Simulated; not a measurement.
Md75+, 26 electrons, occupied as [Ar] 3d8. All-electron calculation, scalar-relativistic Kohn-Sham, PBEsol, spin-polarised, spherical densities, finite nucleus; open shells are filled with parallel spins first (spin-orbit coupling, left out, can overturn this in heavy ions); Fermi nuclear charge, rms radius 5.89 fm (estimated from 0.836 A^(1/3) + 0.57 fm). Program: a radial shooting solver on a logarithmic mesh with Libxc functionals.

Unscreened Slater integrals over Kohn-Sham orbitals (cm^-1). They are taken over the spin-up orbitals.

F0(3d,3d): 1688000
F2(3d,3d): 869830
F4(3d,3d): 562060
F0(3d,3p): 1580800
F2(3d,3p): 759160
G1(3d,3p): 819590
G3(3d,3p): 546310
F0(3d,3s): 1616400
G2(3d,3s): 690490
F0(3p,3p): 1521500
F2(3p,3p): 755430
F0(3p,3s): 1547700
G1(3p,3s): 1007900
F0(3s,3s): 1579100

Derived for the open shells (J is the average intra-shell exchange parameter used in DFT+U). 3d: Racah B = F2/49 - 5 F4/441 = 11380 cm^-1, C = 35 F4/441 = 44610 cm^-1, C/B = 3.92, F4/F2 = 0.646, J = (F2 + F4)/14 = 102300 cm^-1.

Cost: the calculation behind this took 0.13 s on one thread (processor not recorded).
